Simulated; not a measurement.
Reactions of C4H9ClO (`CCOCCCl`).

Computed with an electronic-structure code on PBE0-D4/def2-TZVP structures; ΔE is electronic, products minus reactants. CCSD(T)/CBS adds triple-zeta CCSD(T) − MP2 to the extrapolated MP2 energy (def2 sets, frozen cores). This one scheme is used for every species. Functionals use def2-TZVPP. def2 core potentials past Kr. For I outer-core shells are correlated without core-valence functions, which leaves a few kJ/mol of doubt a bond. Each species was taken in one conformer, which may not be the lowest. Close contacts that the SMILES don't draw, and that count in the energies: Cl···Al 2.48 Å in `[SiH3][CH2][AlH][CH2]Cl`.

```
                                                            reaction  ωB97X-V (eV)  r2SCAN-D4 (eV)
             `CCOCCCl` + `C=C(N)[SiH3]` → `C=C([SiH3])NC` + `COCCCl`          0.44            0.45
                                  `CCOCCCl` + HCl → `ClCCl` + `CCOC`          0.46            0.44
                 `CCOCCCl` + `N[SiH](F)S` → `CS[SiH](N)F` + `COCCCl`          0.28            0.27
                               `CCOCCCl` + `CCO` → `CCOCOCC` + `CCl`          0.08            0.09
`CCOCCCl` + `[AlH2][CH2][SiH3]` → `[SiH3][CH2][AlH][CH2]Cl` + `CCOC`         -0.38           -0.50
                                    `CCOCCCl` + HI → `ClCCI` + `CCO`         -0.23           -0.29
                                    `CCOCCCl` + H–F → `CCOCCF` + HCl          0.13            0.16
                       `CCOCCCl` + `O[SiH3]` → `[SiH3]OCCCl` + `CCO`          0.12            0.13
```

Q: Give the CCSD(T)/CBS values in the same order. (Best estimate.)

A: The calculation gave: 0.47, 0.49, 0.28, 0.15, -0.41, -0.38, 0.27, 0.13 eV.

Largest T1 diagnostic: 0.012, for `C=C(N)[SiH3]`.

Wall times of runs on species here (2 to 19 atoms): PBE0-D4/def2-TZVPP single point (20 runs), 0.15 to 9.5 s each on 2 to 8 threads, plus one NVIDIA H100 GPU for 2 of the runs; PBE0-D4/def2-TZVP vibrational analysis (13 runs), 1.2 s to 5.2 min each on 2 to 8 threads, plus one NVIDIA H100 GPU for one of the runs. They ran on various AMD EPYC, Arm Neoverse and Intel Xeon processors (where recorded). Some hosts and some GPUs were shared, and the program was a development build.
